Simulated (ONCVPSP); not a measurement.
**Building the ONCV potential for lanthanum (PBEsol, scalar-relativistic).**

The input file (ONCVPSP 4.0.1):

```
# ATOM AND REFERENCE CONFIGURATION
# atsym  z   nc   nv     iexc    psfile
  La 57.00    9    4  -116133      upf
#
#   n    l    f
    1    0    2.00
    2    0    2.00
    2    1    6.00
    3    0    2.00
    3    1    6.00
    3    2   10.00
    4    0    2.00
    4    1    6.00
    4    2   10.00
    5    0    2.00
    5    1    6.00
    5    2    1.00
    6    0    1.00
#
# PSEUDOPOTENTIAL AND OPTIMIZATION
# lmax
    3
#
#   l,   rc,      ep,       ncon, nbas, qcut
    0    2.85    0.00    4    7    4.50
    1    2.80    0.00    4    9    5.00
    2    4.00    0.00    3    8    3.40
    3    3.45    0.02    3    8    3.40
#
# LOCAL POTENTIAL
# lloc, lpopt,  rc(5),   dvloc0
    4    5    2.50    4.00
#
# VANDERBILT-KLEINMAN-BYLANDER PROJECTORs
# l, nproj, debl
    0    3    1.10
    1    2    1.10
    2    2    3.30
    3    2    2.80
#
# MODEL CORE CHARGE
# icmod, fcfact, rcfact
    3    5.75    1.25
#
# LOG DERIVATIVE ANALYSIS
# epsh1, epsh2, depsh
   -3.00    5.00    0.02
#
# OUTPUT GRID
# rlmax, drl
    6.00    0.01
#
# TEST CONFIGURATIONS
# ncnf
    4
# nvcnf
#   n    l    f
    4
    5    0    2.00
    5    1    6.00
    5    2    1.00
    6    0    2.00
#
    4
    5    0    2.00
    5    1    6.00
    5    2    1.00
    6    0    0.00
#
    4
    5    0    2.00
    5    1    6.00
    5    2    0.00
    6    0    0.00
#
    5
    5    0    2.00
    5    1    6.00
    5    2    1.00
    6    0    0.00
    4    3    1.00
#
```

Command:

```bash
oncvpsp.x < La.dat > La.out
```

Output (shortened: citation, most of the input echo, consistency checks and plot data are left out):

```
ONCVPSP  (Optimized Norm-Conservinng Vanderbilt PSeudopotential)
scalar-relativistic version 4.0.1

#   n    l    f        energy (Ha)
    1    0    2.00    -1.4236882E+03
    2    0    2.00    -2.2683010E+02
    2    1    6.00    -2.0334729E+02
    3    0    2.00    -4.8678530E+01
    3    1    6.00    -4.1181035E+01
    3    2   10.00    -3.0403226E+01
    4    0    2.00    -9.9956633E+00
    4    1    6.00    -7.5570483E+00
    4    2   10.00    -4.0291858E+00
    5    0    2.00    -1.6458521E+00
    5    1    6.00    -1.0369715E+00
    5    2    1.00    -3.1344216E-01
    6    0    1.00    -3.0768502E-01

Reference configufation results
  iterations    24
  all-electron total energy (Ha)   -8.48978392D+03

Begin loop to  construct optimized pseudo wave functions
and semi-local pseudopoentials for all angular momenta

   Wellstate for l =  0  n =  8
     eigenvalue =   0.7923
     asymptotic potential =   1.2923
     half-point radius =  6.7208

Calculating optimized projector #   1

 for l=   0

    Fraction of norm inside rc  0.982799
    Optimizing pswf for qcut=   4.50 a_B^-1,  ecut=  10.13 Ha
    Residual kinetic energy error=  4.89D-07 Ha

    Energy error per electron        Cutoff
         Ha          eV             Ha
         0.01000     0.27211        2.29
         0.00100     0.02721        5.85
         0.00010     0.00272        7.48
         0.00001     0.00027        8.69

Calculating optimized projector #   2

 for l=   0

    Fraction of norm inside rc  0.161193
    Optimizing pswf for qcut=   4.50 a_B^-1,  ecut=  10.13 Ha
    Residual kinetic energy error=  4.11D-06 Ha

    Energy error per electron        Cutoff
         Ha          eV             Ha
         0.01000     0.27211        2.01
         0.00100     0.02721        6.24
         0.00010     0.00272        8.14
         0.00001     0.00027        9.55

Calculating optimized projector #   3

 for l=   0

    Fraction of norm inside rc  0.139545
    Optimizing pswf for qcut=   4.50 a_B^-1,  ecut=  10.13 Ha
    Residual kinetic energy error=  3.23D-05 Ha

    Energy error per electron        Cutoff
         Ha          eV             Ha
         0.01000     0.27211        4.69
         0.00100     0.02721        7.59
         0.00010     0.00272        9.31
         0.00001     0.00027       13.05

   Wellstate for l =  1  n =  7
     eigenvalue =   0.0630
     asymptotic potential =   0.5630
     half-point radius = 11.3338

Calculating optimized projector #   1

 for l=   1

    Fraction of norm inside rc  0.932884
    Optimizing pswf for qcut=   5.00 a_B^-1,  ecut=  12.50 Ha
    Residual kinetic energy error=  1.19D-07 Ha

    Energy error per electron        Cutoff
         Ha          eV             Ha
         0.01000     0.27211        3.69
         0.00100     0.02721        4.90
         0.00010     0.00272        5.95
         0.00001     0.00027        9.42

Calculating optimized projector #   2

 for l=   1

    Fraction of norm inside rc  0.060858
    Optimizing pswf for qcut=   5.00 a_B^-1,  ecut=  12.50 Ha
    Residual kinetic energy error=  4.32D-07 Ha

    Energy error per electron        Cutoff
         Ha          eV             Ha
         0.01000     0.27211        2.97
         0.00100     0.02721        4.22
         0.00010     0.00272        6.12
         0.00001     0.00027       10.12

   Wellstate for l =  2  n = 10
     eigenvalue =   2.9866
     asymptotic potential =   3.4866
     half-point radius =  6.8066

Calculating optimized projector #   1

 for l=   2

    Fraction of norm inside rc  0.868653
    Optimizing pswf for qcut=   3.40 a_B^-1,  ecut=   5.77 Ha
    Residual kinetic energy error=  3.45D-06 Ha

    Energy error per electron        Cutoff
         Ha          eV             Ha
         0.01000     0.27211        3.22
         0.00100     0.02721        4.12
         0.00010     0.00272        4.93
         0.00001     0.00027        5.67

Calculating optimized projector #   2

 for l=   2

    Fraction of norm inside rc  0.192046
    Optimizing pswf for qcut=   3.40 a_B^-1,  ecut=   5.77 Ha
    Residual kinetic energy error=  2.76D-03 Ha

    Energy error per electron        Cutoff
         Ha          eV             Ha
         0.01000     0.27211        5.41
         0.00100     0.02721        6.26
         0.00010     0.00272       23.10
         0.00001     0.00027       49.61

WARNING wellstate: localized bound state found for n= 4 l= 3
WARNING this state with energy -0.37587484
WARNING will be used for the first projector

   Wellstate for l =  3  n =  8
     eigenvalue =   2.4241
     asymptotic potential =   2.9241
     half-point radius =  5.7508

Calculating optimized projector #   1

 for l=   3

    Fraction of norm inside rc  0.989762
    Optimizing pswf for qcut=   3.40 a_B^-1,  ecut=   5.78 Ha
    Residual kinetic energy error=  1.35D-02 Ha

    Energy error per electron        Cutoff
         Ha          eV             Ha
         0.01000     0.27211        6.09
         0.00100     0.02721       25.53
         0.00010     0.00272       52.58

Calculating optimized projector #   2

 for l=   3

    Fraction of norm inside rc  0.249831
    Optimizing pswf for qcut=   3.40 a_B^-1,  ecut=   5.78 Ha
    Residual kinetic energy error=  3.77D-02 Ha

    Energy error per electron        Cutoff
         Ha          eV             Ha
         0.01000     0.27211       15.40
         0.00100     0.02721       36.62
         0.00010     0.00272       70.66

Construct Vanderbilt / Kleinmman-Bylander projectors

B matrix Hermiticity error, ll=   0
   1   2    9.9666E-05
   1   3    1.7193E-04
   2   3   -3.7168E-05

  Orthonormal projector coefficients -2.3771E+00  1.8587E+00 -4.8046E-01

B matrix Hermiticity error, ll=   1
   1   2   -5.2569E-05

  Orthonormal projector coefficients -2.5218E+00 -6.1110E-01

B matrix Hermiticity error, ll=   2
   1   2    1.2643E-04

  Orthonormal projector coefficients -1.5074E+00 -9.2177E-01

B matrix Hermiticity error, ll=   3
   1   2   -2.3299E-04

  Orthonormal projector coefficients  3.7313E+00 -2.5855E+00

Model core correction analysis
  based on d2Exc/dn_idn_j

d2excae - all-electron derivatives

   -2.560632D-02   -2.237574D-02   -1.025542D-02   -2.284307D-03
   -2.237583D-02   -2.228025D-02   -1.406739D-02   -3.753457D-03
   -1.025512D-02   -1.406672D-02   -2.069721D-02   -1.805803D-02
   -2.283064D-03   -3.749995D-03   -1.804395D-02   -3.602753D-02

d2excps - pseudofunction derivatives with no core correction

   -3.664028D-02   -2.690474D-02   -9.755207D-03   -3.755287D-03
   -2.690546D-02   -2.539603D-02   -1.412721D-02   -4.306092D-03
   -9.754777D-03   -1.412611D-02   -2.261299D-02   -1.858416D-02
   -3.754821D-03   -4.302687D-03   -1.857050D-02   -3.610500D-02

rms 2nd derivative error    3.374208E-03

rmatch, rhocmatch    1.2148    3.2407

Teter function model core charge with specified parameters

d2excps - pseudofunction derivatives with core correction

   -2.379599D-02   -2.083599D-02   -9.060392D-03   -2.296870D-03
   -2.083582D-02   -2.189378D-02   -1.375478D-02   -3.658196D-03
   -9.059782D-03   -1.375368D-02   -2.267547D-02   -1.850554D-02
   -2.295601D-03   -3.654735D-03   -1.849189D-02   -3.593465D-02

rms 2nd derivative error    9.862569E-04

Pseudoatom total energy  -31.932364

Diagnostic tests using Vanderbilt-Kleinman-Bylander pseudopotentials
  1 or more projectors used as specified by nproj input data

   l    rcore       rmatch      e in        delta e   norm test  slope test

   0   2.8576579   2.9444226  -1.6458521   0.0000008   1.0001095   1.0001002
   0   2.8576579   2.9444226  -0.3076850   0.0000006   1.0000195   1.0000135
   0   2.8576579   2.9444226   0.7923150   0.0000047   1.0001352   1.0001352

   1   2.8068312   2.8920527  -1.0369715  -0.0000004   1.0000885   1.0000887
   1   2.8068312   2.8920527   0.0630285   0.0000042   1.0000931   1.0000931

   2   4.0187884   4.1408075  -0.3134422  -0.0000085   1.0000148   0.9999843
   2   4.0187884   4.1408075   2.9865578   0.0002077   1.0002578   1.0002578

   3   3.4605539   3.5656238  -0.3758748  -0.0000757   0.9966153   0.9964937
run_diag: lschvkbbe ERROR   2   6   3  60  2.42412517E+00  2.71653768E+00
   3   3.4605539   3.5656238   2.4241252   0.2924125   8.3539991   2.4855221

 Testing for bound ghosts
   n   l    E NL Schr. Eq   E Basis Diag.   E Cutoff

   1   0       -1.645851       -1.645849     32.52
   2   0       -0.307684       -0.304494     32.52

   2   1       -1.036972       -1.036969     50.40

   3   2       -0.313451       -0.313424     21.39

   4   3       -0.375951       -0.375556     32.62

 Testing for highly-localized positive-energy ghosts
       l    <radius>/rc     E Basis Diag.   E Cutoff

Test configuration 0

   n   l     f        eae           eps        diff
   1   0  2.0000-1423.68818955
   2   0  2.0000 -226.83009666
   2   1  6.0000 -203.34729219
   3   0  2.0000  -48.67852976
   3   1  6.0000  -41.18103484
   3   2 10.0000  -30.40322640
   4   0  2.0000   -9.99566334
   4   1  6.0000   -7.55704826
   4   2 10.0000   -4.02918585
   5   0  2.0000   -1.64585206   -1.64585127    7.83D-07
   5   1  6.0000   -1.03697154   -1.03697191   -3.75D-07
   5   2  1.0000   -0.31344216   -0.31345069   -8.52D-06
   6   0  1.0000   -0.30768502   -0.30768440    6.19D-07

    Total energies and differences
      AE_ref= -8.48978392D+03  AE_tst= -8.48978392D+03  dif=  0.00D+00
      PS_ref= -3.19323638D+01  PS_tst= -3.19323638D+01  dif= -1.92D-12
      PSP excitation error=  1.92D-12

Test configuration 1

   n   l     f        eae           eps        diff
   1   0  2.0000-1423.47120850
   2   0  2.0000 -226.61389633
   2   1  6.0000 -203.13106047
   3   0  2.0000  -48.46231154
   3   1  6.0000  -40.96481728
   3   2 10.0000  -30.18704293
   4   0  2.0000   -9.77972624
   4   1  6.0000   -7.34117624
   4   2 10.0000   -3.81348155
   5   0  2.0000   -1.43131611   -1.43198034   -6.64D-04
   5   1  6.0000   -0.82316012   -0.82452062   -1.36D-03
   5   2  1.0000   -0.11402178   -0.11579019   -1.77D-03
   6   0  2.0000   -0.13616429   -0.13675979   -5.95D-04

    Total energies and differences
      AE_ref= -8.48978392D+03  AE_tst= -8.49000440D+03  dif= -2.20D-01
      PS_ref= -3.19323638D+01  PS_tst= -3.21532597D+01  dif= -2.21D-01
      PSP excitation error=  4.15D-04

Test configuration 2

   n   l     f        eae           eps        diff
   1   0  2.0000-1423.94212535
   2   0  2.0000 -227.08295197
   2   1  6.0000 -203.60018336
   3   0  2.0000  -48.93130754
   3   1  6.0000  -41.43381071
   3   2 10.0000  -30.65597537
   4   0  2.0000  -10.24775846
   4   1  6.0000   -7.80901341
   4   2 10.0000   -4.28084273
   5   0  2.0000   -1.89461073   -1.89415794    4.53D-04
   5   1  6.0000   -1.28345931   -1.28188752    1.57D-03
   5   2  1.0000   -0.53877599   -0.53715396    1.62D-03

    Total energies and differences
      AE_ref= -8.48978392D+03  AE_tst= -8.48938526D+03  dif=  3.99D-01
      PS_ref= -3.19323638D+01  PS_tst= -3.15341757D+01  dif=  3.98D-01
      PSP excitation error=  4.69D-04

Test configuration 3

   n   l     f        eae           eps        diff
   1   0  2.0000-1424.33436387
   2   0  2.0000 -227.47919447
   2   1  6.0000 -203.99620033
   3   0  2.0000  -49.32533075
   3   1  6.0000  -41.82783096
   3   2 10.0000  -31.05055195
   4   0  2.0000  -10.63779778
   4   1  6.0000   -8.19867327
   4   2 10.0000   -4.66989787
   5   0  2.0000   -2.26795020   -2.26008885    7.86D-03
   5   1  6.0000   -1.64508459   -1.63853399    6.55D-03

    Total energies and differences
      AE_ref= -8.48978392D+03  AE_tst= -8.48869041D+03  dif=  1.09D+00
      PS_ref= -3.19323638D+01  PS_tst= -3.08427382D+01  dif=  1.09D+00
      PSP excitation error=  3.88D-03

Test configuration 4

   n   l     f        eae           eps        diff
   1   0  2.0000-1423.39760125
   2   0  2.0000 -226.51497510
   2   1  6.0000 -203.03597399
   3   0  2.0000  -48.32700835
   3   1  6.0000  -40.83034223
   3   2 10.0000  -30.05587408
   4   0  2.0000   -9.66463335
   4   1  6.0000   -7.23290692
   4   2 10.0000   -3.71852392
   5   0  2.0000   -1.46071584   -1.51783540   -5.71D-02
   5   1  6.0000   -0.88022096   -0.91640132   -3.62D-02
   5   2  1.0000   -0.22371946   -0.22977313   -6.05D-03
   4   3  1.0000   -0.13364650   -0.26822624   -1.35D-01

    Total energies and differences
      AE_ref= -8.48978392D+03  AE_tst= -8.48975122D+03  dif=  3.27D-02
      PS_ref= -3.19323638D+01  PS_tst= -3.19758688D+01  dif= -4.35D-02
      PSP excitation error=  7.62D-02
```

The run took about 11 s on one core of a shared server CPU.
